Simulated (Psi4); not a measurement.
C₄H₁₀N, doublet, at a GFN2-xTB geometry. Base run: Psi4 with HF/6-31G.

Geometry (Å):
```xyz
15

C      0.1902     1.2102    -0.9030
C      0.0324     0.0421     0.0815
C      0.5255    -1.2642    -0.6154
C     -1.4463    -0.1640     0.4549
N      0.7739     0.1569     1.2625
H     -0.4018     1.0401    -1.7992
H     -0.1457     2.1342    -0.4354
H      1.2330     1.3292    -1.1936
H      0.4315    -2.0998     0.0712
H     -0.0801    -1.4439    -1.4995
H      1.5683    -1.1596    -0.9039
H     -1.5280    -0.9585     1.1902
H     -1.8420     0.7497     0.8909
H     -2.0291    -0.4209    -0.4256
H      1.5664     0.7863     1.1598
```
Charge 0, spin multiplicity 2.
Orbitals are unrestricted.
All else is at Psi4's defaults (density fitting, Cartesian functions).
Base energy -211.60747 Eh.

Each row names what was changed in the base input (with any setting that the change needs).

```tsv
change	ΔE vs base (µEh)	SCF cycles	basis functions	outcome
base	0.0	12	65	converged
diis_max_vecs = 15	0.0	12	65	converged
scf_initial_accelerator = none	0.0	12	65	converged
scf_type = dfdirj+link	-215	12	65	converged
diis_max_vecs = 3	0.0	14	65	converged
scf_type = mem_df	0.0	12	65	converged
soscf = true	0.0	7	65	converged
level_shift = 0.3	0.0	12	65	converged
e_convergence = 1e-4	0.0	12	65	converged
df_basis_scf = def2-universal-jkfit	-72.5	12	65	converged
damping_percentage = 20	1.2	17	65	converged
d_convergence = 1e-10	0.0	23	65	converged
damping_percentage = 50	-	-	65	not converged
```

Open shells are given as the SCF converged; they aren't shown to be the lowest states, and a large step between rows can be another state.
